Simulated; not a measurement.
Reactions of CH7AsSi, SMILES `C[SiH2][AsH2]`.

Computed with an electronic-structure code on PBE0-D4/def2-TZVP structures; ΔE is electronic, products minus reactants. CCSD(T)/CBS adds triple-zeta CCSD(T) − MP2 to the extrapolated MP2 energy (def2 sets, frozen cores). This one scheme is used for every species. Elements past krypton have def2 core potentials. For As, Te outer-core shells are correlated without core-valence functions, which leaves a few kJ/mol of doubt a bond. Scalar relativity is left out up to krypton. One conformer a species, not always the lowest. Close contacts that the SMILES don't draw, and that count in the energies: O···B 1.65 Å in `BC(O)OC`.

(1) Order these by ΔE at CCSD(T)/CBS, lowest first. (Estimate.)
A. `C[SiH2][AsH2]` + H₂O → `O[AsH2]` + `C[SiH3]`
B. `C[SiH2][AsH2]` + `OCB1C=C1` → `OC[SiH2][AsH2]` + `CB1C=C1`
C. `C[SiH2][AsH2]` + `O[SiH2]O` → `O[SiH2][AsH2]` + `C[SiH2]O`
D. `C[SiH2][AsH2]` + `C=C[Te][SiH3]` → `C=C[Te][SiH2]C` + `[SiH3][AsH2]`
E. `C[SiH2][AsH2]` + `S[SiH](Cl)Cl` → `C[SiH2]S[SiH](Cl)Cl` + `[AsH3]`
F. `C[SiH2][AsH2]` → `[AsH3]` + `C[SiH]`
G. `C[SiH2][AsH2]` + `BC(O)OC` → `BC(O)[SiH2]C` + `CO[AsH2]`
H. `C[SiH2][AsH2]` + `C[SiH2]CF` → `C[SiH2]C[AsH2]` + `C[SiH2]F`

Largest T1 diagnostic: 0.013, for `BC(O)OC`.

## Answers

(1) H (-46.2 kcal/mol), E (-10.1 kcal/mol), D (-1.2 kcal/mol), B (+1.7 kcal/mol), G (+4.0 kcal/mol), C (+6.3 kcal/mol), A (+17.1 kcal/mol), F (+63.6 kcal/mol).

Wall-clock times of runs on species here: PBE0-D4/def2-TZVP vibrational analysis (20 runs), 0.8 s to 6.6 min each. They ran on 2 to 4 threads of various AMD EPYC, Arm Neoverse and Intel Xeon processors (where recorded), plus one NVIDIA H100 GPU for one of the runs. Some shared hosts and GPUs; development build.
